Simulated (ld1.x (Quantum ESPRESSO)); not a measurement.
**Pseudopotential generation for Pu: PAW, LDA (PZ), scalar-relativistic.**

```
Element                 : plutonium (Pu)
Generator               : ld1.x (Quantum ESPRESSO) 7.5
Type                    : PAW
Functional              : LDA (PZ)
Relativity              : scalar-relativistic
Frozen core             : [Xe] 4f14 5d10
Valence charge          : 16
Reference configuration : 5f6 6s2 6p6 6d0 7s2 7p0
Partial waves           : 6s (bound): rcut 1.80, rcutus 2.35 bohr; 7s (bound): rcut 1.80, rcutus 2.35 bohr; 6p (bound): rcut 2.65, rcutus 3.30 bohr; 7p (bound, empty): rcut 2.65, rcutus 3.30 bohr; 6d (bound, empty): rcut 3.30, rcutus 4.55 bohr; 6d channel at 3.65 Ry: rcut 3.30, rcutus 4.55 bohr; 5f (bound): rcut 1.35, rcutus 1.85 bohr; 5f channel at 1.35 Ry: rcut 1.35, rcutus 1.85 bohr
Local potential         : all-electron potential smoothed inside 3.30 bohr (lloc = -2)
Core correction         : a·sin(br)/r model core, default radius (core density twice the valence density)
Augmentation charge     : BESSEL, radius 1.15 bohr
```

Poles of the logarithmic derivatives, all-electron (AE) and pseudo (PS). s: poles at -0.0, 2.3 (AE) and -0.0, 2.3 (PS) Ry. p: poles at 0.6, 3.2 (AE) and 0.6, 3.0 (PS) Ry. d: poles at 0.0, 1.7, 4.6 (AE) and 0.0, 2.1, 4.7 (PS) Ry. f: poles at -0.1, 1.3, 3.5 (AE) and -0.1, 1.3, 3.5 (PS) Ry. Test radius 4.96 bohr.

* Cutoffs needed: 40 Ry and 70 Ry (the cutoffs (Ry, on a coarse ladder) from which the occupation-weighted sum of valence levels, in a spherical-Bessel basis at the reference potential, stays within 10 and 1 mRy of its value at 400 Ry)
* Ghost test: no extra level below or beside the all-electron valence levels (s, p, d, f tested) (spherical-Bessel basis up to 400 Ry, 20 bohr box)
* Configuration tests: test run stopped at test 3 of 9 (negative rho)
* Lowest eigenvalue of the overlap operator: 0.07 (p channel)

Timing: the run behind this took 2.5 s of wall time on one thread (processor not recorded).
